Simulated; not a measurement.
**Nudged elastic band run: F$_{3}$Ge$_{2}$H$_{4}$**

input.yaml

```yaml
crystal:
  periodic: [false, false, false]
  atoms:
    - { symbol: Ge, position_ang: [-0.582796, -0.177062, 0.803127] }
    - { symbol: H, position_ang: [-1.927979, -0.37304, 1.516335] }
    - { symbol: Ge, position_ang: [2.569851, 0.190703, -0.814453] }
    - { symbol: H, position_ang: [3.27378, -1.185234, -0.646421] }
    - { symbol: H, position_ang: [2.350676, 0.525377, -2.317058] }
    - { symbol: H, position_ang: [3.370918, 1.317601, -0.103132] }
    - { symbol: F, position_ang: [-0.453109, 1.429936, 0.150622] }
    - { symbol: F, position_ang: [-0.408058, -1.307854, -0.507451] }
    - { symbol: F, position_ang: [0.74052, -0.420426, 1.90603] }
magnetization:
  spin_polarized: true
  initial_magnetization: 1
basis:
  gaussian: { orbitals: def2-SVP }
hamiltonian:
  xc: pbe
neb:
  order_check: false
  images: 5
  f_tol: 0.05
  max_iterations: 60
  final_atoms:
    - { symbol: Ge, position_ang: [-0.25660906, -0.72404859, -0.39386918] }
    - { symbol: H, position_ang: [0.19981866, 0.27607117, 1.89331473] }
    - { symbol: Ge, position_ang: [2.17994504, -0.01796124, -0.60674881] }
    - { symbol: H, position_ang: [3.03495731, -0.99906666, 0.21973471] }
    - { symbol: H, position_ang: [2.52939416, -0.10230192, -2.11681598] }
    - { symbol: H, position_ang: [2.26659688, 1.43618518, -0.09019576] }
    - { symbol: F, position_ang: [-0.89615129, 0.55134197, 0.74837841] }
    - { symbol: F, position_ang: [-1.08425601, -0.19604922, -1.86561664] }
    - { symbol: F, position_ang: [0.9601073, -0.22416969, 2.19941753] }
  initial_path:
    images:
      - { positions_ang: [[-0.582796, -0.177062, 0.803127], [-1.927979, -0.37304, 1.516335], [2.569851, 0.190703, -0.814453], [3.27378, -1.185234, -0.646421], [2.350676, 0.525377, -2.317058], [3.370918, 1.317601, -0.103132], [-0.453109, 1.429936, 0.150622], [-0.408058, -1.307854, -0.507451], [0.74052, -0.420426, 1.90603]] }
      - { positions_ang: [[-0.38693612, -0.14834193, 0.52335365], [-1.30312398, -0.30670334, 1.59787144], [2.47417267, 0.1781739, -0.79350473], [3.15175231, -1.20602021, -0.75609685], [2.34234175, 0.66859495, -2.23713751], [3.27670154, 1.18163799, 0.04301321], [-0.59945366, 1.36202351, -0.08778735], [-0.48437852, -1.37228906, -0.56580089], [0.46272701, -0.35707482, 2.26368803]] }
      - { positions_ang: [[-0.19107624, -0.11962185, 0.2435803], [-0.67826896, -0.24036667, 1.67940788], [2.37849434, 0.1656448, -0.77255647], [3.02972462, -1.22680641, -0.8657727], [2.33400751, 0.8118129, -2.15721702], [3.18248508, 1.04567498, 0.18915842], [-0.74579832, 1.29411102, -0.3261967], [-0.56069905, -1.43672413, -0.62415078], [0.18493403, -0.29372365, 2.62134606]] }
      - { positions_ang: [[0.00478363, -0.09090178, -0.03619305], [-0.05341394, -0.17403001, 1.76094432], [2.28281601, 0.15311571, -0.7516082], [2.90769692, -1.24759262, -0.97544855], [2.32567326, 0.95503086, -2.07729653], [3.08826862, 0.90971197, 0.33530364], [-0.89214297, 1.22619853, -0.56460605], [-0.63701957, -1.50115919, -0.68250068], [-0.09285896, -0.23037247, 2.9790041]] }
      - { positions_ang: [[-0.08234726, -0.30195072, -0.15541843], [0.03099693, -0.02399628, 1.80506779], [2.24852569, 0.09609006, -0.70332174], [2.95011705, -1.16475063, -0.57705413], [2.39358023, 0.6025866, -2.09046968], [2.81437804, 1.08520304, 0.1934705], [-0.89347908, 1.00124634, -0.12694456], [-0.78609838, -1.06612253, -1.07687267], [0.25812979, -0.22830488, 2.71914191]] }
      - { positions_ang: [[-0.16947816, -0.51299965, -0.2746438], [0.11540779, 0.12603744, 1.84919126], [2.21423537, 0.03906441, -0.65503528], [2.99253718, -1.08190865, -0.17865971], [2.46148719, 0.25014234, -2.10364283], [2.54048746, 1.26069411, 0.05163737], [-0.89481519, 0.77629416, 0.31071692], [-0.9351772, -0.63108588, -1.47124465], [0.60911855, -0.22623729, 2.45927972]] }
      - { positions_ang: [[-0.25660906, -0.72404859, -0.39386918], [0.19981866, 0.27607117, 1.89331473], [2.17994504, -0.01796124, -0.60674881], [3.03495731, -0.99906666, 0.21973471], [2.52939416, -0.10230192, -2.11681598], [2.26659688, 1.43618518, -0.09019576], [-0.89615129, 0.55134197, 0.74837841], [-1.08425601, -0.19604922, -1.86561664], [0.9601073, -0.22416969, 2.19941753]] }
```

Launched with:

```bash
$ dft run input.yaml --threads 4 --pin off --max-ram 5120MiB --backend cpu --events-out ev --progress --plain --runs-dir out
```

Output, in part (warnings, iteration lines):

```
NEB end point (image 0): max|allowed force component| = 1.404e-2 eV/Å (the criterion of neb.relax_end_points is 1.000e-2)
NEB end point (image 6): max|allowed force component| = 2.136e-2 eV/Å (the criterion of neb.relax_end_points is 1.000e-2)
NEB iter   1: max|band force component| = 2.104e1 eV/Å  barrier→ = 5.6072 eV  barrier← = 5.9435 eV  Δτ_max = 0.1996 Å  (270 SCF iters)
NEB iter   2: max|band force component| = 7.006e0 eV/Å  barrier→ = 1.3756 eV  barrier← = 1.7119 eV  Δτ_max = 0.2000 Å  (174 SCF iters)
NEB iter   3: max|band force component| = 6.826e0 eV/Å  barrier→ = 1.0664 eV  barrier← = 1.4027 eV  Δτ_max = 0.1003 Å  (171 SCF iters)
NEB iter   4: max|band force component| = 2.215e0 eV/Å  barrier→ = 0.9087 eV  barrier← = 1.2450 eV  Δτ_max = 0.1973 Å  (170 SCF iters)
NEB iter   5: max|band force component| = 2.066e0 eV/Å  barrier→ = 0.6013 eV  barrier← = 0.9376 eV  Δτ_max = 0.2000 Å  (172 SCF iters)
NEB iter   6: max|band force component| = 1.010e0 eV/Å  barrier→ = 0.5168 eV  barrier← = 0.8531 eV  Δτ_max = 0.2000 Å  (174 SCF iters)
NEB iter   7: max|band force component| = 9.185e-1 eV/Å  barrier→ = 0.4742 eV  barrier← = 0.8105 eV  Δτ_max = 0.1937 Å  (162 SCF iters)
NEB iter   8: max|band force component| = 3.014e0 eV/Å  barrier→ = 0.7483 eV  barrier← = 1.0846 eV  Δτ_max = 0.0999 Å  (159 SCF iters)
NEB iter   9: max|band force component| = 7.200e-1 eV/Å  barrier→ = 0.4312 eV  barrier← = 0.7675 eV  Δτ_max = 0.2000 Å  (156 SCF iters)
NEB iter  10: max|band force component| = 6.089e-1 eV/Å  barrier→ = 0.4717 eV  barrier← = 0.8080 eV  Δτ_max = 0.2000 Å  (158 SCF iters)
NEB iter  11: max|band force component| = 6.314e-1 eV/Å  barrier→ = 0.5111 eV  barrier← = 0.8475 eV  Δτ_max = 0.0983 Å  (161 SCF iters)
NEB iter  12: max|band force component| = 5.142e-1 eV/Å  barrier→ = 0.4919 eV  barrier← = 0.8282 eV  Δτ_max = 0.0987 Å  (154 SCF iters)
NEB iter  13: max|band force component| = 7.360e-1 eV/Å  barrier→ = 0.4453 eV  barrier← = 0.7816 eV  CI = image 2  Δτ_max = 0.1936 Å  (163 SCF iters)
NEB iter  14: max|band force component| = 1.581e0 eV/Å  barrier→ = 0.6906 eV  barrier← = 1.0269 eV  CI = image 2  Δτ_max = 0.2000 Å  (161 SCF iters)
NEB iter  15: max|band force component| = 1.387e0 eV/Å  barrier→ = 0.9131 eV  barrier← = 1.2494 eV  CI = image 2  Δτ_max = 0.2000 Å  (155 SCF iters)
NEB iter  16: max|band force component| = 1.968e0 eV/Å  barrier→ = 1.3210 eV  barrier← = 1.6574 eV  CI = image 2  Δτ_max = 0.2000 Å  (167 SCF iters)
NEB iter  17: max|band force component| = 3.086e0 eV/Å  barrier→ = 1.5808 eV  barrier← = 1.9171 eV  CI = image 2  Δτ_max = 0.1001 Å  (167 SCF iters)
NEB iter  18: max|band force component| = 2.668e0 eV/Å  barrier→ = 1.4732 eV  barrier← = 1.8095 eV  CI = image 2  Δτ_max = 0.1969 Å  (159 SCF iters)
NEB iter  19: max|band force component| = 1.123e0 eV/Å  barrier→ = 1.2751 eV  barrier← = 1.6114 eV  CI = image 2  Δτ_max = 0.1976 Å  (161 SCF iters)
NEB iter  20: max|band force component| = 5.047e-1 eV/Å  barrier→ = 1.1701 eV  barrier← = 1.5064 eV  CI = image 2  Δτ_max = 0.0989 Å  (162 SCF iters)
NEB iter  21: max|band force component| = 6.536e-1 eV/Å  barrier→ = 1.1542 eV  barrier← = 1.4905 eV  CI = image 2  Δτ_max = 0.1295 Å  (154 SCF iters)
NEB iter  22: max|band force component| = 8.387e-1 eV/Å  barrier→ = 1.1477 eV  barrier← = 1.4840 eV  CI = image 2  Δτ_max = 0.1926 Å  (162 SCF iters)
NEB iter  23: max|band force component| = 8.015e-1 eV/Å  barrier→ = 1.1365 eV  barrier← = 1.4728 eV  CI = image 2  Δτ_max = 0.1922 Å  (158 SCF iters)
NEB iter  24: max|band force component| = 8.763e-1 eV/Å  barrier→ = 1.1300 eV  barrier← = 1.4663 eV  CI = image 2  Δτ_max = 0.1944 Å  (160 SCF iters)
NEB iter  25: max|band force component| = 8.272e-1 eV/Å  barrier→ = 1.1142 eV  barrier← = 1.4505 eV  CI = image 2  Δτ_max = 0.2000 Å  (167 SCF iters)
NEB iter  26: max|band force component| = 1.996e0 eV/Å  barrier→ = 1.4063 eV  barrier← = 1.7426 eV  CI = image 2  Δτ_max = 0.1002 Å  (169 SCF iters)
NEB iter  27: max|band force component| = 1.926e0 eV/Å  barrier→ = 1.3817 eV  barrier← = 1.7180 eV  CI = image 2  Δτ_max = 0.2000 Å  (162 SCF iters)
NEB iter  28: max|band force component| = 1.938e0 eV/Å  barrier→ = 1.3591 eV  barrier← = 1.6954 eV  CI = image 2  Δτ_max = 0.2000 Å  (164 SCF iters)
NEB iter  29: max|band force component| = 2.046e0 eV/Å  barrier→ = 1.3457 eV  barrier← = 1.6820 eV  CI = image 2  Δτ_max = 0.2000 Å  (162 SCF iters)
NEB iter  30: max|band force component| = 1.934e0 eV/Å  barrier→ = 1.2951 eV  barrier← = 1.6314 eV  CI = image 2  Δτ_max = 0.2000 Å  (162 SCF iters)
NEB iter  31: max|band force component| = 2.431e0 eV/Å  barrier→ = 1.3589 eV  barrier← = 1.6952 eV  CI = image 2  Δτ_max = 0.2000 Å  (165 SCF iters)
NEB iter  32: max|band force component| = 2.985e0 eV/Å  barrier→ = 1.4148 eV  barrier← = 1.7511 eV  CI = image 2  Δτ_max = 0.2000 Å  (168 SCF iters)
NEB iter  33: max|band force component| = 1.968e0 eV/Å  barrier→ = 1.2958 eV  barrier← = 1.6321 eV  CI = image 2  Δτ_max = 0.2000 Å  (169 SCF iters)
NEB iter  34: max|band force component| = 1.304e0 eV/Å  barrier→ = 1.2303 eV  barrier← = 1.5666 eV  CI = image 2  Δτ_max = 0.2000 Å  (167 SCF iters)
NEB iter  35: max|band force component| = 1.016e0 eV/Å  barrier→ = 1.1439 eV  barrier← = 1.4802 eV  CI = image 2  Δτ_max = 0.2000 Å  (165 SCF iters)
NEB iter  36: max|band force component| = 5.877e-1 eV/Å  barrier→ = 1.1556 eV  barrier← = 1.4919 eV  CI = image 2  Δτ_max = 0.2000 Å  (168 SCF iters)
NEB iter  37: max|band force component| = 7.714e-1 eV/Å  barrier→ = 1.1624 eV  barrier← = 1.4987 eV  CI = image 2  Δτ_max = 0.1937 Å  (163 SCF iters)
NEB iter  38: max|band force component| = 9.532e-1 eV/Å  barrier→ = 1.1552 eV  barrier← = 1.4915 eV  CI = image 2  Δτ_max = 0.1990 Å  (157 SCF iters)
NEB iter  39: max|band force component| = 9.732e-1 eV/Å  barrier→ = 1.1426 eV  barrier← = 1.4789 eV  CI = image 2  Δτ_max = 0.1975 Å  (163 SCF iters)
NEB iter  40: max|band force component| = 9.911e-1 eV/Å  barrier→ = 1.1134 eV  barrier← = 1.4497 eV  CI = image 2  Δτ_max = 0.1979 Å  (165 SCF iters)
NEB iter  41: max|band force component| = 1.270e0 eV/Å  barrier→ = 1.1186 eV  barrier← = 1.4549 eV  CI = image 2  Δτ_max = 0.2000 Å  (161 SCF iters)
NEB iter  42: max|band force component| = 1.296e0 eV/Å  barrier→ = 1.0371 eV  barrier← = 1.3734 eV  CI = image 2  Δτ_max = 0.2000 Å  (160 SCF iters)
NEB iter  43: max|band force component| = 1.147e0 eV/Å  barrier→ = 0.9655 eV  barrier← = 1.3018 eV  CI = image 2  Δτ_max = 0.2000 Å  (161 SCF iters)
NEB iter  44: max|band force component| = 9.017e-1 eV/Å  barrier→ = 0.9115 eV  barrier← = 1.2478 eV  CI = image 2  Δτ_max = 0.1978 Å  (161 SCF iters)
NEB iter  45: max|band force component| = 7.306e-1 eV/Å  barrier→ = 0.9022 eV  barrier← = 1.2385 eV  CI = image 2  Δτ_max = 0.2000 Å  (161 SCF iters)
NEB iter  46: max|band force component| = 7.196e-1 eV/Å  barrier→ = 0.7976 eV  barrier← = 1.1339 eV  CI = image 2  Δτ_max = 0.1020 Å  (163 SCF iters)
NEB iter  47: max|band force component| = 9.038e0 eV/Å  barrier→ = 0.8484 eV  barrier← = 1.1847 eV  CI = image 1  Δτ_max = 0.0500 Å  (162 SCF iters)
NEB iter  48: max|band force component| = 7.574e0 eV/Å  barrier→ = 0.8163 eV  barrier← = 1.1527 eV  CI = image 1  Δτ_max = 0.1001 Å  (147 SCF iters)
NEB iter  49: max|band force component| = 1.567e0 eV/Å  barrier→ = 0.8382 eV  barrier← = 1.1745 eV  CI = image 2  Δτ_max = 0.1968 Å  (158 SCF iters)
NEB iter  50: max|band force component| = 5.745e0 eV/Å  barrier→ = 1.0540 eV  barrier← = 1.3903 eV  CI = image 1  Δτ_max = 0.2000 Å  (157 SCF iters)
NEB iter  51: max|band force component| = 1.977e0 eV/Å  barrier→ = 0.9974 eV  barrier← = 1.3337 eV  CI = image 2  Δτ_max = 0.2000 Å  (162 SCF iters)
NEB iter  52: max|band force component| = 5.477e0 eV/Å  barrier→ = 1.2042 eV  barrier← = 1.5405 eV  CI = image 1  Δτ_max = 0.1991 Å  (166 SCF iters)
NEB iter  53: max|band force component| = 5.144e0 eV/Å  barrier→ = 1.4128 eV  barrier← = 1.7491 eV  CI = image 1  Δτ_max = 0.1937 Å  (171 SCF iters)
NEB iter  54: max|band force component| = 4.511e0 eV/Å  barrier→ = 1.4038 eV  barrier← = 1.7401 eV  CI = image 1  Δτ_max = 0.1977 Å  (174 SCF iters)
NEB iter  55: max|band force component| = 3.862e0 eV/Å  barrier→ = 1.3328 eV  barrier← = 1.6691 eV  CI = image 1  Δτ_max = 0.1807 Å  (167 SCF iters)
NEB iter  56: max|band force component| = 3.334e0 eV/Å  barrier→ = 1.3305 eV  barrier← = 1.6668 eV  CI = image 1  Δτ_max = 0.1966 Å  (167 SCF iters)
NEB iter  57: max|band force component| = 2.677e0 eV/Å  barrier→ = 1.5313 eV  barrier← = 1.8676 eV  CI = image 2  Δτ_max = 0.2000 Å  (157 SCF iters)
NEB iter  58: max|band force component| = 3.319e0 eV/Å  barrier→ = 1.4729 eV  barrier← = 1.8092 eV  CI = image 1  Δτ_max = 0.1005 Å  (163 SCF iters)
NEB iter  59: max|band force component| = 2.397e0 eV/Å  barrier→ = 1.5601 eV  barrier← = 1.8964 eV  CI = image 2  Δτ_max = 0.2000 Å  (165 SCF iters)
NEB iter  60: max|band force component| = 1.283e0 eV/Å  barrier→ = 1.5588 eV  barrier← = 1.8951 eV  CI = image 2  Δτ_max = 0.2000 Å  (167 SCF iters)
Error: NEB band did not converge after 60 iterations: max|band force component| = 1.28e0 eV/Å (threshold 5.0e-2); raise `neb.max_iterations` in a new run, which can start from the last band evaluated (`neb.initial_path`, with `crystal.atoms` and `neb.final_atoms` set to its first and last images), …
```

The run ended unconverged. The band didn't meet its force threshold, so its energies are provisional: the largest band force was still 1.28 eV/Å, and over the last iterations the top moved between 1.47 and 1.56 eV. Neighbouring images lie up to 3.3 Å apart, so the band is torn or far too coarse.

Final band (atoms are numbered from 1 in the order of the input):

```tsv
image	path coordinate (Å)	energy (kJ/mol)	Ge1–H2 (Å)	Ge1–F9 (Å)	Ge1–Ge3 (Å)
0	0.00	0.0	1.54	1.74	3.56
1	1.44	105.5	1.82	1.80	2.41
2	3.29	150.4	3.02	1.82	2.54
3	6.56	-4.0	3.04	3.73	2.55
4	9.83	-22.7	2.47	2.74	2.56
5	13.10	-21.4	2.49	2.77	2.54
6	16.37	-32.4	2.54	2.91	2.55
```

Run time: 11 min on 4 threads of Arm Neoverse V2 (shared host), peak memory 0.22 GiB.
